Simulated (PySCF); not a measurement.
# A survey of 17O NMR shifts

PySCF calculation with NMR shieldings at PBE0/pcSseg-1/GIAO and GFN2-xTB structure; one averaged value for each set of equivalent atoms, one conformer, non-relativistic Hamiltonian, isolated molecule.

Shieldings were converted by a linear fit to measured shifts: 17O (scatter 10.7 ppm rms, 12.2 ppm with the 3 outliers that the fit left out vs liquid water, solution or neat liquid). A few per cent of atoms miss by over 2 rms, more outside the fitted compound classes.

(1) Give the 17O shifts of `C[P@@]1(=O)C[C@H]([SiH3])C[C@H]1[SiH3]`, `FC1=C(F)OC=CO1`, `NC(=O)[C@H]1C=C(Cl)CO1`, `FC1=COC(F)=CO1`.

(2) Match the shifts 728.8, 564.2, 433.1, 77.1, 41.9, 1.6 ppm to `N#Cc1cccc(O)c1`, `C#CC[S@](C)=O`, `CN([SiH3])C[SiH2]C(N)=O`, `CS[C@@H]([SiH3])[SiH2]C(C)=O`, `C[S@](=O)C1=CC1`, `C#CC(=O)C(=C)CC#N`.

## Answers

(1) 
```
                                                     compound                     environment  δ (ppm)
                       C[P@@]1(=O)C[C@H]([SiH3])C[C@H]1[SiH3]                      P=O oxygen     82.8
                                               FC1=C(F)OC=CO1               ether oxygen (×2)     62.3
[NH2:1][C:2](=[O:3])[C@H:4]1[CH:5]=[C:6]([Cl:7])[CH2:8][O:9]1  O3: amide-type carbonyl oxygen    314.4
[NH2:1][C:2](=[O:3])[C@H:4]1[CH:5]=[C:6]([Cl:7])[CH2:8][O:9]1                O9: ether oxygen      7.4
                                               FC1=COC(F)=CO1               ether oxygen (×2)     56.6
```

(2) 728.8: CS[C@@H]([SiH3])[SiH2]C(C)=O (carbonyl oxygen); 564.2: C#CC(=O)C(=C)CC#N (ketone oxygen); 433.1: CN([SiH3])C[SiH2]C(N)=O (amide-type carbonyl oxygen); 77.1: N#Cc1cccc(O)c1 (phenol-type oxygen); 41.9: C#CC[S@](C)=O (S=O oxygen); 1.6: C[S@](=O)C1=CC1 (S=O oxygen).

In solution the two oxygens of a carboxylic acid give one averaged line by proton exchange, and hydrogen bonding shields acid and N–H amide carbonyl oxygens by tens of ppm; neither is in these numbers.

Timing: 10 timed runs behind this (PBE0/pcSseg-1 NMR shielding; inputs of 10 to 24 atoms) took 12 s to 4.6 min of wall time each (median 43 s), on one thread of various Arm Neoverse and Intel Xeon processors (where recorded). Some hosts were shared, so the times are rough.
